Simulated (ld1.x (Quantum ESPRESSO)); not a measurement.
**Plane-wave convergence, PAW potential for astatine (At)**

* Element: astatine
* Generator: ld1.x (Quantum ESPRESSO) 7.5
* Type: PAW
* Functional: LDA (PZ)
* Relativity: scalar-relativistic
* Frozen core: [Kr] 4d10 4f14
* Valence charge: 25
* Reference configuration: 5s2 5p6 5d10 6s2 6p5
* Partial waves: 5s (bound): rcut 1.00, rcutus 1.15 bohr; 6s (bound): rcut 1.00, rcutus 1.15 bohr; 5p (bound): rcut 1.45, rcutus 1.65 bohr; 6p (bound): rcut 1.45, rcutus 1.65 bohr; 5d (bound): rcut 1.25, rcutus 1.40 bohr; 5d channel at 0.45 Ry: rcut 1.25, rcutus 1.40 bohr
* Local potential: all-electron potential smoothed inside 1.60 bohr (lloc = -2)
* Core correction: Bessel-smoothed model core inside 0.55 bohr
* Augmentation charge: PSQ, inside the norm-conserving radii

The pseudo-atom Hamiltonian at the reference potential is diagonalised in spherical Bessel functions j_l(qr) that vanish at 20 bohr, with q² up to the cutoff. All-electron valence levels (Ry): 5s -13.7244, 6s -1.4452, 5p -8.5923, 6p -0.5038, 5d -2.9204.

Task: How do the lowest levels (Ry) of each channel move with the cutoff, and are there ghosts?

Result:

```csv
cutoff (Ry),s #1,s #2,p #1,p #2,d #1,f #1,f #2,Σ f·Δε (mRy)
8,-10.5957,-0.7821,-3.1366,-0.1650,-0.5055,0.1148,0.2397,66172.7
15,-12.5573,-1.1699,-7.8654,-0.4796,-1.4978,0.1148,0.2396,21605.4
25,-13.4990,-1.3926,-8.5749,-0.5039,-2.4627,0.1148,0.2396,5248.4
40,-13.7180,-1.4424,-8.5911,-0.5043,-2.8824,0.1148,0.2396,414.8
60,-13.7236,-1.4455,-8.5923,-0.5044,-2.9196,0.1148,0.2396,17.8
90,-13.7244,-1.4463,-8.5924,-0.5045,-2.9207,0.1148,0.2396,3.4
120,-13.7245,-1.4464,-8.5924,-0.5045,-2.9208,0.1148,0.2396,1.6
180,-13.7245,-1.4464,-8.5924,-0.5045,-2.9209,0.1148,0.2396,0.4
400,-13.7246,-1.4464,-8.5924,-0.5045,-2.9209,0.1148,0.2396,0.0
```

Result: no extra level below or beside the all-electron valence levels (s, p, d, f tested); 10 mRy is reached at 80 Ry and 1 mRy at 140 Ry.

Timing: the calculation behind this needed 4.4 s on one thread (processor not recorded).
